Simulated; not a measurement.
Basis-set extrapolation for C$_{2}$H$_{6}$BN (`CN1BC1`) (PBE0-D4/def2-TZVP geometry, frozen core). Multiplicity 1, RHF reference.

```csv
,def2-TZVPP,def2-QZVPP
HF,-158.382750,-158.390395
MP2 correlation,-0.648346,-0.690520
CCSD(T) correlation,-0.710049,not run
```

Energies in hartree. Use E(X) = E(∞) + A·exp(−7.88·√X) for Hartree–Fock and E(X) = E(∞) + B·X^(−2.97) for correlation, with X = 3 and 4, and add CCSD(T) minus MP2 of the smaller set to the MP2 limit.

Q: What is the CCSD(T) energy at the basis-set limit?

A: HF limit: -158.390395 + (-0.007645) × 0.13774 = -158.39145. MP2 limit: -0.690520 + (-0.042174) × 0.74074 = -0.72176. Higher-order term: -0.710049 − (-0.648346) = -0.06170. Total: -159.17491 hartree, 2.23 eV below CCSD(T)/def2-TZVPP.

Wall times of runs on this molecule (10 atoms): PBE0-D4/def2-TZVPP single point, 2.2 s; PBE0-D4/def2-TZVP vibrational analysis, 1.7 min. They ran on 2 threads of Arm Neoverse V2. The hosts were shared with other jobs. The program was a development build.
